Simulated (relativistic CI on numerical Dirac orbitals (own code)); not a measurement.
What each ingredient does to the levels of No15+

Base calculation: Dirac-Coulomb-Breit CI, separate exchange-only KLI orbitals for each configuration, model QED (radiative potential, 1s self-energy scaled to tabulated hydrogen-like ionisation energies), unscaled Slater integrals.

Configurations in the expansion (outside the closed core [Kr] 4d10 4f14 5p6 5d10): 5s2.5f7.6s2, 5s2.5f9, 5s2.5f8.6s, 5s2.5f6.6s2.7s, 5s2.5f5.6s2.7s2, 5s2.5f7.7s2, 5f9.6s2. The list is cut by size and lacks configurations that can hold low levels.

Variants: (1) one mean potential for all configurations. Shifts of the energy above 5s2.5f7.6s2 8S°_7/2, in cm⁻¹, for the lowest level and the first level of each name with at least 55 % of one term (blank where a level changes its place among those of its configuration and J or its character, or is not in the variant):

| Level | Base | Δ(1) |
| --- | --- | --- |
| 5s2.5f7.6s2 8S°_7/2 | 0.0 | 0.0 |
| 5s2.5f7.6s2 6I°_11/2 | 48676.9 | -206.6 |
| 5s2.5f7.6s2 6I°_13/2 | 50819.0 | -181.5 |
| 5s2.5f7.6s2 6I°_15/2 | 51921.5 | -129.2 |
| 5s2.5f7.6s2 6D°_1/2 | 63061.2 | -30.0 |
| 5s2.5f7.6s2 4N°_23/2 | 77234.3 | -213.1 |
| 5s2.5f7.6s2 4N°_21/2 | 80844.4 | -181.8 |

At this charge energies of transitions that change n are usually good to better than 1 %, and those within a shell (Δn = 0) to a few per cent. Terms inside the open d or f shell come out 10 to 20 % too wide with unscaled integrals. Levels and lines within the n = 5 or 6 shells can be off by up to 10 % or somewhat more, and those that change n by about 2 %, since core polarisation is missing.

Ionisation energy from the two ground configurations alone: base 288.181 eV. The NIST ASD value (theoretical) is 312 eV. The gap of more than 2 % comes from missing correlation, or from a tabulated value that is itself an estimate.

LS names give the leading component of a level, which can be under half, so a name can repeat, a term be missing and a line seem to break the LS rules.

Time and hardware: of two timed runs behind this, the shorter took 1.2 s of wall time and the longer 1.6 s, on one thread (processor not recorded).
